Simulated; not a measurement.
Reactions of C2H3F3Ge, SMILES `C=[CH][Ge]([F])([F])[F]`.

Calculated with an electronic-structure code (gas phase, PBE0-D4/def2-TZVP geometries, no zero-point term in ΔE). CCSD(T)/CBS adds triple-zeta CCSD(T) − MP2 to the extrapolated MP2 energy (def2 sets, frozen cores). This one scheme is used for every species. def2 core potentials past Kr. For Br, Ga, Ge, I, Se outer-core shells are correlated without core-valence functions, which leaves a few kJ/mol of doubt a bond. Scalar relativity is left out up to krypton. One conformer a species, not always the lowest.

(1) Order these by ΔE at CCSD(T)/CBS, lowest first. (An estimate is asked.)
A. `C=[CH][Ge]([F])([F])[F]` + `CCCCC(C)(C)C` → `C[C](C)(C)[Ge]([F])([F])[F]` + `C=CCCCC`
B. `C=[CH][Ge]([F])([F])[F]` + `[Cl][Al]([Cl])[I]` → `[F][Ge]([F])([F])[I]` + `C=[CH][Al]([Cl])[Cl]`
C. `C=[CH][Ge]([F])([F])[F]` + `O=NBr` → `[F][Ge]([F])([F])[Br]` + `C=CN=O`
D. `C=[CH][Ge]([F])([F])[F]` + `N[Si](O)([SiH3])[SiH3]` → `[OH][Ge]([F])([F])[F]` + `C=C[Si](N)([SiH3])[SiH3]`
E. `C=[CH][Ge]([F])([F])[F]` + `O=C=[N][Ga]([Cl])[Cl]` → `O=C=[N][Ge]([F])([F])[F]` + `C=[CH][Ga]([Cl])[Cl]`
F. `C=[CH][Ge]([F])([F])[F]` + GeH₄ → `[F][Ge]([F])([F])[GeH3]` + `C=C`
G. `C=[CH][Ge]([F])([F])[F]` + H₂Se → `[F][Ge]([F])([F])[SeH]` + `C=C`
H. `C=[CH][Ge]([F])([F])[F]` + `[F][Al]([F])[SiH3]` → `[F][Ge]([F])([F])[SiH3]` + `C=[CH][Al]([F])[F]`

Largest T1 diagnostic: 0.017, for `O=NBr`.

## Answers

(1) C (-64.1 kJ/mol), G (-46.3 kJ/mol), F (-31.4 kJ/mol), H (-19.5 kJ/mol), A (-8.4 kJ/mol), E (+32.0 kJ/mol), D (+63.6 kJ/mol), B (+73.8 kJ/mol).

Wall-clock times of runs on species here (3 to 26 atoms): PBE0-D4/def2-TZVP relaxation (24 runs), 2.5 to 59 s each on 2 to 6 threads, plus one NVIDIA H100 GPU for 5 of the runs; PBE0-D4/def2-TZVP vibrational analysis (19 runs), 4.5 s to 4.3 min each on 2 to 4 threads. They ran on various AMD EPYC, Arm Neoverse and Intel Xeon processors (where recorded). Some hosts and some GPUs were shared with other jobs. The program was a development build.
